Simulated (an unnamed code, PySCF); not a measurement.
Molecule: ammonia with 1 HF, sum formula NH4F (charge 0, singlet). SMILES: F.N
Geometry from a B3LYP-D3(BJ)/def2-TZVP (unnamed code) optimisation:
```
N
H 1 1.0140
H 1 1.0140 2 107.87
H 1 1.0140 2 107.87 3 -116.29
H 1 1.6757 2 111.02 3 121.86
F 5 0.9622 2 155.10 1 -180.00
```

Property: vertical ionisation energy (to the doublet state of charge +1; each state is the SCF solution reached for its spin; the molecule has degenerate orbitals, so one determinant may break the symmetry), in eV. Valence correlation only, unless marked. UHF or UKS for open shells. No spin-orbit coupling. Non-relativistic. Basis-set limits of correlation are two-point, X^-3; Hartree-Fock from the larger set. [CCSD(T)-MP2]/basis is that difference in the basis named.

```tsv
level	program	vertical ionisation energy (eV)
HF/aug-cc-pVDZ	unnamed code	10.88
HF/def2-SVPD	unnamed code	10.95
HF/def2-TZVPPD	unnamed code	10.85
HF/aug-cc-pVQZ	unnamed code	10.85
SVWN5/def2-TZVPD	unnamed code	12.07
PBE0/def2-TZVPD	unnamed code	11.99
M06-2X/def2-TZVPD	PySCF	12.23
CAM-B3LYP/def2-TZVPD	unnamed code	12.17
B2PLYP/def2-TZVPD	unnamed code	12.09
MP2/def2-SVPD	unnamed code	12.21
RI-MP2/def2-TZVPPD	unnamed code	12.29
RI-MP2/def2-QZVPPD	unnamed code	12.36
RI-MP2/CBS(aug-cc-pVTZ,aug-cc-pVQZ)	unnamed code	12.43
SCS-MP2/aug-cc-pVTZ	unnamed code	12.26
CCSD/aug-cc-pVDZ	unnamed code	11.99
CCSD/aug-cc-pVTZ	unnamed code	12.11
CCSD(T)/aug-cc-pVDZ	unnamed code	12.04
CCSD(T)/def2-SVPD	unnamed code	12.07
CCSD(T)/aug-cc-pVTZ	unnamed code	12.18
RI-MP2/CBS(aug-cc-pVTZ,aug-cc-pVQZ)+[CCSD(T)-MP2]/aug-cc-pVDZ	unnamed code	12.29
RI-MP2/CBS(aug-cc-pVTZ,aug-cc-pVQZ)+[CCSD(T)-MP2]/aug-cc-pVTZ	unnamed code	12.29
```

For comparison, minus the highest occupied orbital energy (PySCF): 13.15 eV at HF/def2-TZVPD, 7.78 eV at M06-L/def2-TZVPD, 7.67 eV at TPSS/def2-TZVPD.
